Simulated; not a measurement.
Results of a calculation; reference values are marked as such.
Excited configurations of the uranium ion U41+: one electron is placed in a higher orbital outside [Kr] 4d10 4f4. The ground configuration is [Kr] 4d10 4f5. Level of theory: scalar-relativistic Kohn-Sham, BLYP, spin-unpolarised, spherical densities, finite nucleus; Fermi nuclear charge, rms radius 5.8571 fm (a radial shooting solver on a logarithmic mesh with Libxc functionals). Excitation = E - E(ground); binding = E(ion) - E, where the ion is the core of charge +42; n* = 42/sqrt(2 binding) in atomic units. These energies are relativistic, and a one-electron ion of charge +42 with no core already has n* below n in this formula (scalar-relativistic equation, point nucleus: 5f 4.994, 6s 5.958, 6d 5.987, 6f 5.992, 7s 6.957, 7d 6.986, 7f 6.992). The quantum defect is therefore taken as that value minus n*, so that it holds no relativistic shift of the bare ion.

| outer orbital | excitation (eV) | binding (eV) | n* | quantum defect |
|---|---|---|---|---|
| 5f | 776.27 | 1133.4 | 4.602 | 0.392 |
| 6s | 916.70 | 992.97 | 4.916 | 1.041 |
| 6d | 1070.8 | 838.87 | 5.349 | 0.638 |
| 6f | 1146.4 | 763.23 | 5.608 | 0.385 |
| 7s | 1225.7 | 684.02 | 5.923 | 1.033 |
| 7d | 1316.3 | 593.33 | 6.360 | 0.626 |
| 7f | 1360.9 | 548.75 | 6.613 | 0.378 |

The Delta-SCF ionisation energy is 1909.7 eV (NIST Atomic Spectra Database: 1910 eV, theoretical). Self-interaction in the functional shifts the binding energies and quantum defects, so they are the method's values and not measured ones. Spin polarisation and multiplet splitting are left out, so open shells lie too high by an amount that depends on their filling. Spin-orbit splitting is averaged out at the scalar-relativistic level.

Beside tabulated values, note that spin-unpolarised runs miss the spin-polarisation part of the exchange energy of open shells, and scalar-relativistic runs lack spin-orbit coupling.

Timing: 9 timed runs behind this took 0.15 to 0.23 s of wall time each (median 0.17 s), on one thread (processor not recorded).
